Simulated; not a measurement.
Reactions of BrH₂NZn (`[NH2][Zn][Br]`).

Isolated molecules relaxed with PBE0-D4/def2-TZVP; ΔE leaves out vibrations. CBS: MP2 limit from def2 TZ/QZ plus the TZ coupled-cluster correction, frozen cores. This one scheme is used for every species, atoms too. Functionals use def2-TZVPP. B3LYP here is the variant with VWN-RPA as its local correlation; programs differ in this. Open shells (•) are unrestricted, without spin–orbit coupling. Spin–orbit coupling would lower the free atoms: clearly for Br. Bonds to Br, Zn are less sure, by a few kJ/mol each and by 10 to 20 or more in all where they break to atoms, as the def2 sets lack core-valence functions. Scalar relativity is left out up to krypton. One conformer a species, not always the lowest. Close contacts that the SMILES don't draw, and that count in the energies: Zn···O 2.23 Å in `OC[O][Zn][Br]`.

```
                                                reaction  ωB97M-V (kJ/mol)  r2SCAN-D4 (kJ/mol)  B3LYP-D4 (kJ/mol)  CCSD(T)/CBS(def2) (kJ/mol)
`[NH2][Zn][Br]` + `O[SiH3]` → `[NH2][Zn][O][SiH3]` + HBr                90                  87                 85                          88
         `[NH2][Zn][Br]` + `OCO` → `OC[O][Zn][Br]` + NH₃               -38                 -41                -35                         -42
           `[NH2][Zn][Br]` + H₂O → `[NH2][Zn][OH]` + HBr               113                 108                108                         115
           `[NH2][Zn][Br]` → Br• + 2 H• + N• + Zn (atom)              1294                1302               1273                        1307
        `[NH2][Zn][Br]` + `OCF` → `[NH2][Zn][O]CF` + HBr                98                  94                 96                          98
          `[NH2][Zn][Br]` + NH₃ → `[NH2][Zn][NH2]` + HBr               137                 135                134                         138
                `[NH2][Zn][Br]` + H₂ → `[ZnH][Br]` + NH₃               -19                 -14                -18                          -8
               `[NH2][Zn][Br]` + H₂ → `[NH2][ZnH]` + HBr               123                 126                122                         134
          `[NH2][Zn][Br]` + CH₃SH → `C[S][Zn][Br]` + NH₃               -70                 -72                -71                         -72
             `[NH2][Zn][Br]` + H–F → `[F][Zn][Br]` + NH₃               -52                 -53                -53                         -51
```

Largest T1 diagnostic: 0.017, for Zn (atom).

Wall times of runs on species here (2 to 9 atoms): PBE0-D4/def2-TZVPP single point (19 runs), 0.05 to 6 s each on 2 to 4 threads; CCSD(T)/def2-TZVPP single point (9 runs), 0.1 to 12 s each on 2 to 4 threads; r2SCAN-D4/def2-TZVPP single point (19 runs), 0.2 to 8 s each on 2 to 4 threads; B97M-V/def2-TZVPP single point (18 runs), 0.15 to 15 s each on 2 to 4 threads; PBE0-D4/def2-TZVP relaxation (19 runs), 0.15 s to 2.1 min each on 2 to 4 threads, plus one NVIDIA H100 GPU for one of the runs; PBE0-D4/def2-TZVP vibrational analysis (17 runs), 0.15 s to 3.6 min each on 2 to 4 threads, plus one NVIDIA H100 GPU for one of the runs. They ran on various AMD EPYC, Arm Neoverse and Intel Xeon processors (where recorded). Some hosts and some GPUs were shared, so the times are rough. The program was a development build.
